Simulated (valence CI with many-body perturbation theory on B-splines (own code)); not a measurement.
# Forbidden lines of Bk25+

Method: valence CI with perturbative core correlation (CI+MBPT): four valence electrons over a frozen Dirac-Fock core [Xe] 4f14, a basis of 9 s, 9 p, 10 d, 8 f, 5 g, 3 h, 1 i functions for each j, with the one-electron correlation potential Σ1, the two-electron term Σ2, the three-electron term Σ3, Breit, model QED; selected CI, second order for the rest (own B-spline code, finite nucleus).

No measured levels were compared; by estimate terms of the open shell hold to 2 to 4 % of their energy, and close levels can change places. Only levels of the ground parity were solved; by the run's estimate the other parity begins above the list, which can be wrong where configurations are misplaced.

Lines 51 to 100 of 116 in falling wavelength, among levels below 587180 cm⁻¹, chosen from the decays that carry over 1 % of a level's rate. Wavelengths and rates use the calculated energies, so an error of 5000 cm⁻¹ moves a line at 812.5 Å by 4.1 % and its rate by three times that or more. Electric multipoles are in the length gauge, E1 and E2 with the static RPA response of the core. S is in atomic units (e²a₀⁴ for E2 and M2, e²a₀⁶ for E3), for M1 in squared Bohr magnetons. Weak lines are less certain than strong ones. Lines between different terms over intervals too small for the method are left out, as are lines whose strength nearly cancels. The highest levels of a list are the least certain.

Levels are named by their leading jj configuration (3d3/2^4 stands for four electrons in 3d with j = 3/2), which in mixed levels can hold well under half, so a name can repeat and another be missing. Letters in brackets count levels of one name in rising energy.

| λ vac (Å) | Upper | Lower | Type | A (s⁻¹) | S (a.u.) |
| --- | --- | --- | --- | --- | --- |
| 812.5 | (5d3/2 5d5/2^3) J=3 [a] | (5d3/2^2 5d5/2^2) J=3 [a] | M1 | 2.62e+04 | 3.64e+00 |
| 810.1 | (5d3/2 5d5/2^3) J=4 [a] | (5d3/2^2 5d5/2^2) J=4 [a] | M1 | 4.60e+04 | 8.16e+00 |
| 809.8 | (5d3/2^2 5d5/2^2) J=2 [a] | (5d3/2^3 5d5/2) J=1 | M1 | 4.23e+04 | 4.16e+00 |
| 807.3 | (5d3/2 5d5/2^3) J=4 [b] | (5d3/2^2 5d5/2^2) J=4 [c] | M1 | 1.13e+04 | 1.99e+00 |
| 806.0 | (5d3/2^2 5d5/2^2) J=2 [b] | (5d3/2^3 5d5/2) J=3 | M1 | 1.48e+02 | 1.44e-02 |
| 791.2 | (5d3/2 5d5/2^3) J=5 | (5d3/2^2 5d5/2^2) J=5 | M1 | 1.00e+04 | 2.02e+00 |
| 791.2 | (5d3/2 5d5/2^3) J=2 [a] | (5d3/2^2 5d5/2^2) J=3 [b] | M1 | 1.76e+04 | 1.62e+00 |
| 789.4 | (5d5/2^4) J=2 | (5d3/2 5d5/2^3) J=3 [b] | M1 | 7.24e+03 | 6.60e-01 |
| 789.0 | (5d3/2^2 5d5/2^2) J=3 [b] | (5d3/2^3 5d5/2) J=2 | M1 | 6.56e+02 | 8.37e-02 |
| 789.0 | (5d3/2 5d5/2^3) J=3 [b] | (5d3/2^2 5d5/2^2) J=2 [b] | M1 | 7.80e+03 | 9.94e-01 |
| 786.7 | (5d5/2^4) J=4 | (5d3/2 5d5/2^3) J=5 | M1 | 1.18e+04 | 1.92e+00 |
| 780.6 | (5d3/2 5d5/2^3) J=1 [b] | (5d3/2^2 5d5/2^2) J=2 [c] | M1 | 1.56e+04 | 8.26e-01 |
| 778.2 | (5d3/2 5d5/2^3) J=3 [b] | (5d3/2^2 5d5/2^2) J=4 [b] | M1 | 5.79e+03 | 7.08e-01 |
| 775.5 | (5d3/2 5d5/2^3) J=6 | (5d3/2^2 5d5/2^2) J=5 | M1 | 1.70e+04 | 3.82e+00 |
| 774.9 | (5d3/2 5d5/2^3) J=3 [c] | (5d3/2^2 5d5/2^2) J=2 [c] | M1 | 1.13e+04 | 1.37e+00 |
| 772.2 | (5d3/2^2 5d5/2^2) J=3 [b] | (5d3/2^3 5d5/2) J=4 | M1 | 1.55e+04 | 1.86e+00 |
| 765.2 | (5d3/2 5d5/2^3) J=3 [a] | (5d3/2^2 5d5/2^2) J=2 [a] | M1 | 4.20e+04 | 4.88e+00 |
| 764.9 | (5d3/2^2 5d5/2^2) J=2 [b] | (5d3/2^3 5d5/2) J=2 | M1 | 7.34e+03 | 6.09e-01 |
| 764.9 | (5d3/2 5d5/2^3) J=3 [b] | (5d3/2^2 5d5/2^2) J=3 [b] | M1 | 1.70e+04 | 1.97e+00 |
| 763.1 | (5d5/2^4) J=2 | (5d3/2 5d5/2^3) J=2 [a] | M1 | 2.55e+04 | 2.10e+00 |
| 759.1 | (5d3/2^2 5d5/2^2) J=4 [b] | (5d3/2^3 5d5/2) J=4 | M1 | 1.89e+02 | 2.76e-02 |
| 755.4 | (5d3/2^3 5d5/2) J=2 | (5d3/2^4) J=0 | E2 | 6.98e+01 | 7.67e-02 |
| 747.4 | (5d3/2 5d5/2^3) J=2 [a] | (5d3/2^2 5d5/2^2) J=1 | M1 | 7.40e+03 | 5.73e-01 |
| 725.0 | (5d3/2 5d5/2^3) J=2 [b] | (5d3/2^2 5d5/2^2) J=2 [c] | M1 | 1.74e+04 | 1.23e+00 |
| 723.5 | (5d3/2 5d5/2^3) J=5 | (5d3/2^2 5d5/2^2) J=4 [a] | M1 | 5.97e+03 | 9.23e-01 |
| 713.3 | (5d3/2 5d5/2^3) J=1 [a] | (5d3/2^2 5d5/2^2) J=2 [a] | M1 | 3.73e+04 | 1.50e+00 |
| 712.9 | (5d5/2^4) J=4 | (5d3/2 5d5/2^3) J=3 [a] | M1 | 3.07e+04 | 3.71e+00 |
| 707.1 | (5d3/2 5d5/2^3) J=1 [a] | (5d3/2^2 5d5/2^2) J=0 [a] | M1 | 3.41e+04 | 1.34e+00 |
| 704.8 | (5d5/2^4) J=4 | (5d3/2 5d5/2^3) J=4 [a] | M1 | 4.84e+04 | 5.65e+00 |
| 673.6 | (5d3/2^2 5d5/2^2) J=2 [c] | (5d3/2^3 5d5/2) J=3 | M1 | 2.97e+04 | 1.68e+00 |
| 671.8 | (5d5/2^4) J=2 | (5d3/2 5d5/2^3) J=1 [a] | M1 | 3.54e+04 | 1.99e+00 |
| 671.2 | (5d5/2^4) J=0 | (5d3/2 5d5/2^3) J=1 [b] | M1 | 8.81e+04 | 9.88e-01 |
| 664.9 | (5d3/2 5d5/2^3) J=2 [a] | (5d3/2^2 5d5/2^2) J=3 [a] | M1 | 1.61e+04 | 8.77e-01 |
| 655.8 | (5d3/2 5d5/2^3) J=1 [b] | (5d3/2^2 5d5/2^2) J=2 [b] | M1 | 1.22e+03 | 3.81e-02 |
| 653.3 | (5d3/2 5d5/2^3) J=0 | (5d3/2^2 5d5/2^2) J=1 | M1 | 3.28e+04 | 3.39e-01 |
| 646.1 | (5d3/2 5d5/2^3) J=3 [b] | (5d3/2^2 5d5/2^2) J=3 [a] | M1 | 4.90e+03 | 3.43e-01 |
| 644.6 | (5d3/2^2 5d5/2^2) J=2 [c] | (5d3/2^3 5d5/2) J=2 | M1 | 1.00e+04 | 4.97e-01 |
| 644.4 | (5d3/2 5d5/2^3) J=3 [c] | (5d3/2^2 5d5/2^2) J=4 [b] | M1 | 1.79e+03 | 1.24e-01 |
| 637.9 | (5d3/2 5d5/2^3) J=3 [b] | (5d3/2^2 5d5/2^2) J=4 [a] | M1 | 5.62e+03 | 3.79e-01 |
| 637.4 | (5d3/2^2 5d5/2^2) J=4 [c] | (5d3/2^3 5d5/2) J=3 | M1 | 1.04e+04 | 8.98e-01 |
| 631.4 | (5d5/2^4) J=2 | (5d3/2 5d5/2^3) J=3 [a] | M1 | 2.57e+04 | 1.20e+00 |
| 628.5 | (5d3/2^2 5d5/2^2) J=2 [b] | (5d3/2^3 5d5/2) J=1 | M1 | 1.43e+03 | 6.60e-02 |
| 622.4 | (5d3/2 5d5/2^3) J=4 [b] | (5d3/2^2 5d5/2^2) J=3 [b] | M1 | 1.21e+04 | 9.76e-01 |
| 616.1 | (5d3/2 5d5/2^3) J=2 [b] | (5d3/2^2 5d5/2^2) J=2 [b] | M1 | 1.17e+03 | 5.06e-02 |
| 615.9 | (5d3/2 5d5/2^3) J=3 [b] | (5d3/2^2 5d5/2^2) J=2 [a] | M1 | 1.08e+03 | 6.53e-02 |
| 610.1 | (5d3/2 5d5/2^3) J=1 [b] | (5d3/2^2 5d5/2^2) J=1 | M1 | 8.11e+03 | 2.05e-01 |
| 601.3 | (5d3/2 5d5/2^3) J=2 [b] | (5d3/2^2 5d5/2^2) J=3 [b] | M1 | 3.66e+03 | 1.47e-01 |
| 575.6 | (5d3/2 5d5/2^3) J=2 [b] | (5d3/2^2 5d5/2^2) J=1 | M1 | 7.92e+03 | 2.80e-01 |
| 571.9 | (5d3/2 5d5/2^3) J=4 [b] | (5d3/2^2 5d5/2^2) J=5 | M1 | 1.54e+04 | 9.60e-01 |
| 557.1 | (5d3/2^2 5d5/2^2) J=2 [d] | (5d3/2^3 5d5/2) J=3 | M1 | 5.04e+02 | 1.61e-02 |

Timing: the run behind this took 4.9 min of wall time on one thread of AMD EPYC 7R43 (Zen 3). The host was shared with other jobs, which can slow a run.
